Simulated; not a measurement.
Consider the formal exchange of groups at a Ga–O bond: `FC(F)(F)C[O][GaH2]` + `BC` → `C[BH][GaH2]` + `OCC(F)(F)F`.

Calculated with an electronic-structure code (gas phase, PBE0-D4/def2-TZVP geometries, no zero-point term in ΔE). CCSD(T)/CBS is the MP2 limit (def2-TZVPP, def2-QZVPP) plus CCSD(T) − MP2 in def2-TZVPP, frozen cores. This one scheme is used for every species. DFT in def2-TZVPP. For Ga outer-core shells are correlated without core-valence functions, which leaves a few kJ/mol of doubt a bond. Scalar relativity is left out up to krypton. One conformer a species, not always the lowest.

`FC(F)(F)C[O][GaH2]`:

Cartesian coordinates in Å:
```
F 1.756 1.468 -0.272
C 0.452 1.275 -0.464
F 0.034 2.167 -1.369
F -0.165 1.562 0.700
C 0.132 -0.137 -0.913
O 0.501 -1.059 0.050
Ga -0.567 -1.482 1.437
H -0.942 -0.148 -1.152
H 0.687 -0.312 -1.841
H 0.168 -2.290 2.540
H -2.057 -1.044 1.283
```

`BC`:

Cartesian coordinates in Å:
```
B 0.041 0.591 -0.650
C 0.034 -0.417 0.525
H -0.562 1.624 -0.578
H 0.592 0.330 -1.682
H -0.129 0.020 1.512
H -0.856 -1.040 0.322
H 0.879 -1.108 0.550
```

`C[BH][GaH2]`:

Cartesian coordinates in Å:
```
C -0.521 0.023 -1.337
B 0.412 -0.443 -0.183
Ga 0.319 0.191 1.794
H -0.711 -0.751 -2.087
H 0.081 0.785 -1.863
H -1.460 0.504 -1.058
H 1.304 -1.195 -0.486
H 1.052 1.490 2.314
H -0.475 -0.603 2.905
```

`OCC(F)(F)F`:

Z-matrix (Å, degrees):
```
C
C 1 1.515
O 1 1.395 2 112.2
H 1 1.091 2 107.8 3 -118.5
H 1 1.097 2 107.1 3 124.9
F 2 1.345 1 110.7 3 -58.4
F 2 1.332 1 112.6 3 61.7
F 2 1.338 1 110.5 3 -177.5
H 3 0.962 1 108.8 2 63.6
```

```json
{"level": "LDA (SPW92)", "ΔE (kJ/mol)": "75.1"}
{"level": "PBE0-D4", "ΔE (kJ/mol)": "78.4"}
{"level": "PBE", "ΔE (kJ/mol)": "74.1"}
{"level": "CCSD/def2-SVP", "ΔE (kJ/mol)": "104.0"}
```

Problem. What does CCSD(T)/CBS give? (An estimate is asked.)

Solution. Computed: +88.7 kJ/mol. The listed levels differ from it by -13.6, -10.3, -14.6, 15.3 kJ/mol.

Largest T1 diagnostic among the species: 0.014.

At CCSD(T), def2-SVP lies +16.2 kJ/mol from the extrapolated value and def2-TZVPP +3.9 kJ/mol. Leaving LDA and LC-ωPBE aside and taking each functional with its dispersion term where it has one, the values, not all of them listed here, spread over 19.9 kJ/mol, from PBE-D4 to BHLYP-D4. From BLYP to BHLYP (50 % exact exchange), in def2-TZVPP and without D4, ΔE moves by +7.1 kJ/mol.

CCSD(T)/CBS has its own doubt, a few kJ/mol and more with outer-core shells, so smaller differences from it don't rank the levels.

Wall times of runs on species here (7 to 11 atoms): PBE0-D4/def2-TZVPP single point (4 runs), 0.8 to 4.5 s each on 2 to 4 threads; BHLYP-D4/def2-TZVPP single point (4 runs), 0.85 to 4.7 s each on 2 to 4 threads; CCSD(T)/def2-SVP single point (4 runs), 0.81 to 27 s each on 2 to 4 threads; CCSD(T)/def2-TZVPP single point (4 runs), 3.2 to 45 s each on 2 to 4 threads, plus one NVIDIA H100 GPU for 2 of the runs; MP2/def2-QZVPP single point (2 runs), 5.5 to 36 s each on 4 threads; PBE0-D4/def2-TZVP vibrational analysis (4 runs), 38 s to 4.6 min each on 2 to 4 threads. They ran on various AMD EPYC and Arm Neoverse processors (where recorded). Some hosts and some GPUs were shared, so the times are rough. The program was a development build.
